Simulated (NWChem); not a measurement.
System: Al₂H₄O₄Br₂; SMILES of its parts [Al]([OH])([Br])[OH].[Br][Al]([OH])[OH]

Input file for NWChem:

```
start job
memory heap 200 mb stack 900 mb global 1100 mb
geometry units angstroms
  Al     1.543945     0.021707    -0.032048
  Al    -1.540655    -0.022193     0.023952
  Br    -0.031655     1.864507     0.021452
  O      2.215645     0.002607     1.459452
  H      2.680445     0.094207     2.274852
  O      2.157345     0.039907    -1.547248
  H      2.544745     0.077007    -2.406048
  Br     0.032545    -1.862693    -0.012148
  O     -2.178355    -0.045593     1.528952
  H     -2.578955    -0.074293     2.382252
  O     -2.204655    -0.010393    -1.470648
  H     -2.645855    -0.013793    -2.303648
end
basis spherical
  * library def2-svp
end
dft
  xc pbe0
  iterations 150
  semidirect filesize 400000000
end
driver
  maxiter 120
end
task dft optimize
```

Excerpt of the output:

```
             Northwest Computational Chemistry Package (NWChem) 7.3.0
             --------------------------------------------------------

 C1  symmetry detected

                             Geometry "geometry" -> ""
                             -------------------------

 Output coordinates in angstroms (scale by  1.889725989 to convert to a.u.)

  No.       Tag          Charge          X              Y              Z
 ---- ---------------- ---------- -------------- -------------- --------------
    1 Al                  13.0000     1.54394056    -0.03997217    -0.00279799
    2 Al                  13.0000    -1.54047401     0.03880087    -0.00419345
    3 Br                  35.0000     0.04212831     1.86416874     0.00704050
    4 O                    8.0000     2.18680341    -0.07309454     1.50111298
    5 H                    1.0000     2.63980116     0.00689101     2.32433963
    6 O                    8.0000     2.18534438    -0.05884498    -1.50634938
    7 H                    1.0000     2.58964333    -0.04435298    -2.35800950
    8 Br                  35.0000    -0.04128805    -1.86280030     0.00330191
    9 O                    8.0000    -2.20617362     0.05335441     1.48874529
   10 H                    1.0000    -2.62322480     0.04773198     2.33459494
   11 O                    8.0000    -2.17587743     0.06429815    -1.51100358
   12 H                    1.0000    -2.60146777     0.07135733    -2.35206305

 Effective nuclear repulsion energy (a.u.)    1289.3172175070

                                Z-matrix (autoz)
                                --------

 Units are Angstrom for bonds and degrees for angles

      Type          Name      I     J     K     L     M      Value
      ----------- --------  ----- ----- ----- ----- ----- ----------
    1 Stretch                  1     3                       2.42514
    2 Stretch                  1     4                       1.63588
    3 Stretch                  1     6                       1.63475
    4 Stretch                  1     8                       2.41572
    5 Stretch                  2     3                       2.41593
    6 Stretch                  2     8                       2.42151
    7 Stretch                  2     9                       1.63470
    8 Stretch                  2    11                       1.63550
    9 Stretch                  4     5                       0.94303
   10 Stretch                  6     7                       0.94286
   11 Stretch                  9    10                       0.94309
   12 Stretch                 11    12                       0.94263
   13 Bend                     1     3     2                79.18769
   14 Bend                     1     4     5               171.72448
   15 Bend                     1     8     2                79.26316
   16 Bend                     3     1     4               104.80474
   17 Bend                     3     1     6               104.81916
   18 Bend                     3     1     8               100.72417
   19 Bend                     3     2     8               100.82198
   20 Bend                     3     2     9               104.82048
   21 Bend                     3     2    11               104.30029
   22 Bend                     4     1     6               133.71903
   23 Bend                     4     1     8               103.90288
   24 Bend                     6     1     8               104.54143
   25 Bend                     7     1     3               104.85294
   26 Bend                     7     1     4               132.90051
   27 Bend                     7     1     8               105.50448
   28 Bend                     8     2     9               104.84983
   29 Bend                     8     2    11               104.81056
   30 Bend                     9     2    11               133.08388
   31 Bend                    10     2     3               105.56705
   32 Bend                    10     2     8               105.07067
   33 Bend                    10     2    11               132.28266
   34 Bend                    12     2     3               105.33293
   35 Bend                    12     2     8               105.52588
   36 Bend                    12     2     9               131.63521
   37 Torsion                  1     3     2     8           0.41726
   38 Torsion                  1     3     2     9         109.10954
   39 Torsion                  1     3     2    11        -108.08252
   40 Torsion                  1     8     2     3          -0.41878
   41 Torsion                  1     8     2     9        -109.08807
   42 Torsion                  1     8     2    11         107.68037
   43 Torsion                  2     3     1     4        -108.05604
   44 Torsion                  2     3     1     6         107.90902
   45 Torsion                  2     3     1     8          -0.41812
   46 Torsion                  2     8     1     3           0.41705
   47 Torsion                  2     8     1     4         108.76554
   48 Torsion                  2     8     1     6        -108.12834
   49 Torsion                  3     1     4     5         -79.42917
   50 Torsion                  1     3     6     7        -176.16612
   51 Torsion                  2     3     9    10        -178.26301
   52 Torsion                  2     3    11    12         175.89807
   53 Torsion                  1     4     6     7         176.20164
   54 Torsion                  5     4     1     6          48.79788
   55 Torsion                  5     4     1     8         175.28105
   56 Torsion                  1     8     6     7         178.79132
   57 Torsion                  2     8     9    10         176.78480
   58 Torsion                  2     8    11    12        -174.99977
   59 Torsion                  2     9    11    12         178.76597
   60 Torsion                  2    11     9    10        -177.88342

                           NWChem Geometry Optimization
                           ----------------------------

 maximum gradient threshold         (gmax) =   0.000450
 rms gradient threshold             (grms) =   0.000300
 maximum cartesian step threshold   (xmax) =   0.001800
 rms cartesian step threshold       (xrms) =   0.001200
 fixed trust radius                (trust) =   0.300000
 source of zmatrix                         =   autoz

          -------------------
          Energy Minimization
          -------------------

 Using diagonal initial Hessian
 Scaling for Hessian diagonals: bonds = 1.00  angles = 0.25  torsions = 0.10

          --------
          Step   0

                                 NWChem DFT Module
                                 -----------------

 Summary of "ao basis" -> "ao basis" (spherical)
 ------------------------------------------------------------------------------
       Tag                 Description            Shells   Functions and Types
 ---------------- ------------------------------  ------  ---------------------
 Al                         def2-svp                 8       18   4s3p1d
 Br                         def2-svp                12       32   5s4p3d
 O                          def2-svp                 6       14   3s2p1d
 H                          def2-svp                 3        5   2s1p

            General Information
            -------------------
          SCF calculation type: DFT
          Wavefunction type:  closed shell.
          No. of atoms     :    12
          No. of electrons :   132
           Alpha electrons :    66
            Beta electrons :    66
          Charge           :     0
          Spin multiplicity:     1
          Use of symmetry is: off; symmetry adaption is: off
          Maximum number of iterations: 150
          AO basis - number of functions:   176
                     number of shells:    76
          Convergence on energy requested:  1.00D-06
          Convergence on density requested:  1.00D-05
          Convergence on gradient requested:  5.00D-04

              XC Information
              --------------
                         PBE0 Method XC Functional
                     Hartree-Fock (Exact) Exchange  0.250
          PerdewBurkeErnzerhof Exchange Functional  0.750
            Perdew 1991 LDA Correlation Functional  1.000 local
           PerdewBurkeErnz. Correlation Functional  1.000 non-local

[...]

      ----------------------
      Optimization converged
      ----------------------

  Step       Energy      Delta E   Gmax     Grms     Xrms     Xmax
  ---- ---------------- -------- -------- -------- -------- --------
@   48   -5934.71529904 -1.0D-06  0.00010  0.00003  0.00060  0.00175
                                     ok       ok       ok       ok

                                Z-matrix (autoz)
                                --------

 Units are Angstrom for bonds and degrees for angles

      Type          Name      I     J     K     L     M      Value     Gradient
      ----------- --------  ----- ----- ----- ----- ----- ---------- ----------
    1 Stretch                  1     3                       2.45093   -0.00001
    2 Stretch                  1     4                       1.69706   -0.00006
    3 Stretch                  1     6                       1.69453    0.00010
    4 Stretch                  1     8                       2.44394    0.00008
    5 Stretch                  2     3                       2.44643    0.00009
    6 Stretch                  2     8                       2.44866   -0.00001
    7 Stretch                  2     9                       1.69423   -0.00004
    8 Stretch                  2    11                       1.69714   -0.00003
    9 Stretch                  4     5                       0.95875    0.00006
   10 Stretch                  6     7                       0.95708    0.00010
   11 Stretch                  9    10                       0.95692   -0.00004
   12 Stretch                 11    12                       0.95872    0.00003
   13 Bend                     1     3     2                87.68718    0.00002
   14 Bend                     1     4     5               122.82494    0.00000
   15 Bend                     1     8     2                87.79444    0.00002
   16 Bend                     3     1     4               108.53292    0.00004
   17 Bend                     3     1     6               111.36931   -0.00002
   18 Bend                     3     1     8                92.26186   -0.00002
   19 Bend                     3     2     8                92.25651   -0.00002
   20 Bend                     3     2     9               112.34970    0.00001
   21 Bend                     3     2    11               107.39320   -0.00000
   22 Bend                     4     1     6               121.20136    0.00000
   23 Bend                     4     1     8               106.79962   -0.00001
   24 Bend                     6     1     8               112.77302    0.00001
   25 Bend                     7     1     3                99.04775   -0.00004
   26 Bend                     7     1     4               139.14796    0.00002
   27 Bend                     7     1     8               101.46306   -0.00000
   28 Bend                     8     2     9               111.85249   -0.00001
   29 Bend                     8     2    11               107.92451    0.00001
   30 Bend                     9     2    11               121.16320    0.00001
   31 Bend                    10     2     3               100.83004   -0.00000
   32 Bend                    10     2     8                99.78322   -0.00002
   33 Bend                    10     2    11               139.08124    0.00001
   34 Bend                    12     2     3               120.25263    0.00001
   35 Bend                    12     2     8               119.47984    0.00002
   36 Bend                    12     2     9               101.18248   -0.00000
   37 Torsion                  1     3     2     8          -0.02911   -0.00000
   38 Torsion                  1     3     2     9         114.74003   -0.00002
   39 Torsion                  1     3     2    11        -109.60795   -0.00001
   40 Torsion                  1     8     2     3           0.02919    0.00000
   41 Torsion                  1     8     2     9        -115.17323    0.00001
   42 Torsion                  1     8     2    11         109.12606   -0.00000
   43 Torsion                  2     3     1     4        -108.53172    0.00001
   44 Torsion                  2     3     1     6         115.58789    0.00000
   45 Torsion                  2     3     1     8           0.02916    0.00000
   46 Torsion                  2     8     1     3          -0.02914   -0.00000
   47 Torsion                  2     8     1     4         110.10403    0.00003
   48 Torsion                  2     8     1     6        -114.36431    0.00003
   49 Torsion                  3     1     4     5        -122.41795    0.00001
   50 Torsion                  1     3     6     7         143.86610    0.00001
   51 Torsion                  2     3     9    10         141.43243   -0.00000
   52 Torsion                  2     3    11    12          86.35325    0.00000
   53 Torsion                  1     4     6     7           3.73480   -0.00002
   54 Torsion                  5     4     1     6           8.29984    0.00001
   55 Torsion                  5     4     1     8         139.26262    0.00002
   56 Torsion                  1     8     6     7        -140.62892    0.00001
   57 Torsion                  2     8     9    10        -143.15058    0.00000
   58 Torsion                  2     8    11    12         -89.36362    0.00001
   59 Torsion                  2     9    11    12         178.17696   -0.00001
   60 Torsion                  2    11     9    10          -2.36553    0.00000

                         Geometry "geometry" -> "geometry"
                         ---------------------------------

 Output coordinates in angstroms (scale by  1.889725989 to convert to a.u.)

  No.       Tag          Charge          X              Y              Z
 ---- ---------------- ---------- -------------- -------------- --------------
    1 Al                  13.0000     1.68899699    -0.05740854     0.14546586
    2 Al                  13.0000    -1.68785756     0.05353681    -0.15901302
    3 Br                  35.0000     0.05512747     1.76329297    -0.00485880
    4 O                    8.0000     2.29008817    -0.11317400     1.73153305
    5 H                    1.0000     3.22311803    -0.03256959     1.93684837
    6 O                    8.0000     2.73266233    -0.06224078    -1.18951704
    7 H                    1.0000     2.51853871    -0.01111560    -2.12093852
    8 Br                  35.0000    -0.05361074    -1.76386733    -0.00990804
    9 O                    8.0000    -2.73096530     0.07473438     1.17586158
   10 H                    1.0000    -2.51778090     0.04603357     2.10829331
   11 O                    8.0000    -2.29062446     0.08512191    -1.74518794
   12 H                    1.0000    -3.22853728     0.08519370    -1.94386052

 Effective nuclear repulsion energy (a.u.)    1261.0381734947

                Final and change from initial internal coordinates
                --------------------------------------------------

                                Z-matrix (autoz)
                                --------

 Units are Angstrom for bonds and degrees for angles

[...]
```

Level: PBE0/def2-SVP. Not confirmed as a minimum by frequencies.
